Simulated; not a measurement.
Species: Cm III. Configuration: [Rn] 5f7.5 7p0.5 (fractional occupations, a model configuration).

All-electron calculation, scalar-relativistic Kohn-Sham, XLYP, spin-polarised, spherical densities, finite nucleus; open shells are filled with parallel spins first (spin-orbit coupling, left out, can overturn this in heavy ions); Fermi nuclear charge, rms radius 5.8153 fm. Program: a radial shooting solver on a logarithmic mesh with Libxc functionals.

Energy parts (eV):
part                       energy
total                  -849036.29
kinetic                1015994.84
electron-nucleus      -2163660.64
Hartree                 312571.49
exchange-correlation    -13941.98

Orbitals (lengths in bohr, moments of r in powers of bohr; <r^-3> diverges for s and p1/2; r(90%) holds 90 % of the orbital's charge):
| orbital | occ. | eigenvalue (eV) | r(90%) | <r^2> | <r^-3> | <r^4> |
|---|---|---|---|---|---|---|
| 1s up | 1 | -128732.2 | 0.0238 | 0.0002317 | - | 1.557e-07 |
| 1s down | 1 | -128732.2 | 0.0238 | 0.0002317 | - | 1.557e-07 |
| 2s up | 1 | -24485.54 | 0.0841 | 0.003441 | - | 0.00002086 |
| 2s down | 1 | -24485.51 | 0.0841 | 0.003441 | - | 0.00002086 |
| 2p up | 3 | -20041.20 | 0.0830 | 0.003148 | 57060 | 0.00001984 |
| 2p down | 3 | -20041.18 | 0.0830 | 0.003148 | 57060 | 0.00001984 |
| 3s up | 1 | -6279.191 | 0.204 | 0.02205 | - | 0.0007339 |
| 3s down | 1 | -6278.438 | 0.204 | 0.02204 | - | 0.0007338 |
| 3p up | 3 | -5057.492 | 0.215 | 0.02404 | 14070 | 0.0009042 |
| 3p down | 3 | -5056.699 | 0.215 | 0.02404 | 14080 | 0.0009041 |
| 3d up | 5 | -4063.056 | 0.203 | 0.02009 | 1502 | 0.0007023 |
| 3d down | 5 | -4062.434 | 0.203 | 0.02009 | 1502 | 0.0007021 |
| 4s up | 1 | -1651.160 | 0.427 | 0.1008 | - | 0.01450 |
| 4s down | 1 | -1650.673 | 0.427 | 0.1008 | - | 0.01450 |
| 4p up | 3 | -1252.572 | 0.467 | 0.1190 | 3786 | 0.02057 |
| 4p down | 3 | -1252.169 | 0.467 | 0.1189 | 3784 | 0.02055 |
| 4d up | 5 | -874.4828 | 0.495 | 0.1291 | 371.5 | 0.02551 |
| 4d down | 5 | -874.0357 | 0.495 | 0.1291 | 371.3 | 0.02547 |
| 4f up | 7 | -482.6450 | 0.505 | 0.1250 | 84.54 | 0.02744 |
| 4f down | 7 | -481.9260 | 0.504 | 0.1249 | 84.53 | 0.02734 |
| 5s up | 1 | -386.6867 | 0.866 | 0.4214 | - | 0.2482 |
| 5s down | 1 | -384.3097 | 0.863 | 0.4194 | - | 0.2458 |
| 5p up | 3 | -261.0696 | 0.985 | 0.5396 | 936.8 | 0.4145 |
| 5p down | 3 | -257.9876 | 0.982 | 0.5366 | 945.8 | 0.4101 |
| 5d up | 5 | -135.0148 | 1.17 | 0.7387 | 76.12 | 0.8213 |
| 5d down | 5 | -131.3368 | 1.17 | 0.7353 | 76.96 | 0.8166 |
| 6s up | 1 | -70.7127 | 1.91 | 2.020 | - | 5.850 |
| 6s down | 1 | -67.3189 | 1.93 | 2.062 | - | 6.136 |
| 6p up | 3 | -40.6883 | 2.41 | 3.137 | 149.9 | 14.68 |
| 6p down | 3 | -38.2104 | 2.47 | 3.271 | 141.0 | 16.12 |
| 5f up | 7 | -21.3394 | 1.96 | 1.831 | 8.432 | 7.137 |
| 5f down | 0.5 | -17.7892 | 2.08 | 2.024 | 8.104 | 9.481 |
| 7s up | 0 | -16.7322 | 4.70 | 12.14 | - | 210.9 |
| 7s down | 0 | -16.2264 | 4.74 | 12.47 | - | 219.9 |
| 6d up | 0 | -15.3804 | 3.92 | 7.790 | 5.800 | 99.98 |
| 6d down | 0 | -14.3819 | 4.09 | 8.483 | 4.965 | 117.4 |
| 7p up | 0.5 | -11.2778 | 6.06 | 20.19 | 20.56 | 582.1 |
| 7p down | 0 | -10.8546 | 6.02 | 20.00 | 21.16 | 569.4 |
| 6f up | 0 | -5.0361 | 9.23 | 45.05 | 0.1686 | 3042 |

The highest occupied level is 7p up at -11.278 eV. The configuration is held as typed, so some empty levels lie below it. The spin density at the nucleus is -21.00 e/bohr^3 (1s -0.10, 2s -2.76, 3s -21.36, 4s 20.77, 5s -81.45, 6s 63.91). The density falls to 0.001 e/bohr^3 at r = 4.08 bohr.

Time and hardware: the calculation behind this took 0.37 s (wall time) on one thread (processor not recorded).
